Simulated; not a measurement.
All-electron atom: Md in [Rn] 5f13 7s2.

All-electron calculation, Dirac Kohn-Sham, LDA (Slater exchange, Perdew-Wang correlation), spin-unpolarised, spherical densities, point nucleus; open shells are shared between the two j in proportion to 2j + 1; speed of light set to 411.108 atomic units (3 times the physical value, a model run). Program: a radial shooting solver on a logarithmic mesh with Libxc functionals.

Energy parts (hartree):
| part | energy |
|---|---|
| total | -32340.1506 |
| kinetic | 32981.0574 |
| electron-nucleus | -77367.3792 |
| Hartree | 12547.7712 |
| exchange-correlation | -501.6001 |

Orbitals (lengths in bohr, moments of r in powers of bohr; <r^-3> diverges for s and p1/2):
[
 {"orbital": "1s1/2", "occ.": "2", "eigenvalue (hartree)": "-4550.695", "<r^-3>": "-", "<r^2>": "0.0002888"},
 {"orbital": "2s1/2", "occ.": "2", "eigenvalue (hartree)": "-810.9282", "<r^-3>": "-", "<r^2>": "0.004379"},
 {"orbital": "2p1/2", "occ.": "2", "eigenvalue (hartree)": "-787.0210", "<r^-3>": "-", "<r^2>": "0.003185"},
 {"orbital": "2p3/2", "occ.": "4", "eigenvalue (hartree)": "-769.8412", "<r^-3>": "38780", "<r^2>": "0.003310"},
 {"orbital": "3s1/2", "occ.": "2", "eigenvalue (hartree)": "-210.4586", "<r^-3>": "-", "<r^2>": "0.02621"},
 {"orbital": "3p1/2", "occ.": "2", "eigenvalue (hartree)": "-198.5689", "<r^-3>": "-", "<r^2>": "0.02375"},
 {"orbital": "3p3/2", "occ.": "4", "eigenvalue (hartree)": "-194.5974", "<r^-3>": "9067", "<r^2>": "0.02437"},
 {"orbital": "3d3/2", "occ.": "4", "eigenvalue (hartree)": "-172.6754", "<r^-3>": "1665", "<r^2>": "0.01824"},
 {"orbital": "3d5/2", "occ.": "6", "eigenvalue (hartree)": "-171.5870", "<r^-3>": "1610", "<r^2>": "0.01841"},
 {"orbital": "4s1/2", "occ.": "2", "eigenvalue (hartree)": "-55.46403", "<r^-3>": "-", "<r^2>": "0.1145"},
 {"orbital": "4p1/2", "occ.": "2", "eigenvalue (hartree)": "-49.80046", "<r^-3>": "-", "<r^2>": "0.1137"},
 {"orbital": "4p3/2", "occ.": "4", "eigenvalue (hartree)": "-48.72733", "<r^-3>": "2458", "<r^2>": "0.1163"},
 {"orbital": "4d3/2", "occ.": "4", "eigenvalue (hartree)": "-38.26431", "<r^-3>": "421.4", "<r^2>": "0.1126"},
 {"orbital": "4d5/2", "occ.": "6", "eigenvalue (hartree)": "-37.99216", "<r^-3>": "406.1", "<r^2>": "0.1135"},
 {"orbital": "4f5/2", "occ.": "6", "eigenvalue (hartree)": "-23.42560", "<r^-3>": "109.8", "<r^2>": "0.1010"},
 {"orbital": "4f7/2", "occ.": "8", "eigenvalue (hartree)": "-23.34132", "<r^-3>": "108.8", "<r^2>": "0.1014"},
 {"orbital": "5s1/2", "occ.": "2", "eigenvalue (hartree)": "-12.05086", "<r^-3>": "-", "<r^2>": "0.4612"},
 {"orbital": "5p1/2", "occ.": "2", "eigenvalue (hartree)": "-9.72147", "<r^-3>": "-", "<r^2>": "0.4950"},
 {"orbital": "5p3/2", "occ.": "4", "eigenvalue (hartree)": "-9.44339", "<r^-3>": "636.7", "<r^2>": "0.5067"},
 {"orbital": "5d3/2", "occ.": "4", "eigenvalue (hartree)": "-5.36747", "<r^-3>": "93.25", "<r^2>": "0.6075"},
 {"orbital": "5d5/2", "occ.": "6", "eigenvalue (hartree)": "-5.30766", "<r^-3>": "89.66", "<r^2>": "0.6126"},
 {"orbital": "6s1/2", "occ.": "2", "eigenvalue (hartree)": "-1.52451", "<r^-3>": "-", "<r^2>": "2.442"},
 {"orbital": "6p1/2", "occ.": "2", "eigenvalue (hartree)": "-0.89632", "<r^-3>": "-", "<r^2>": "3.188"},
 {"orbital": "6p3/2", "occ.": "4", "eigenvalue (hartree)": "-0.85847", "<r^-3>": "86.10", "<r^2>": "3.299"},
 {"orbital": "5f5/2", "occ.": "5.57143", "eigenvalue (hartree)": "-0.51860", "<r^-3>": "13.74", "<r^2>": "1.226"},
 {"orbital": "5f7/2", "occ.": "7.42857", "eigenvalue (hartree)": "-0.50840", "<r^-3>": "13.56", "<r^2>": "1.236"},
 {"orbital": "7s1/2", "occ.": "2", "eigenvalue (hartree)": "-0.12980", "<r^-3>": "-", "<r^2>": "22.52"}
]

The highest occupied level is 7s1/2 at -3.532 eV. The density falls to 0.001 e/bohr^3 at r = 5.33 bohr.

The calculation behind this needed 0.23 s on one thread (processor not recorded).
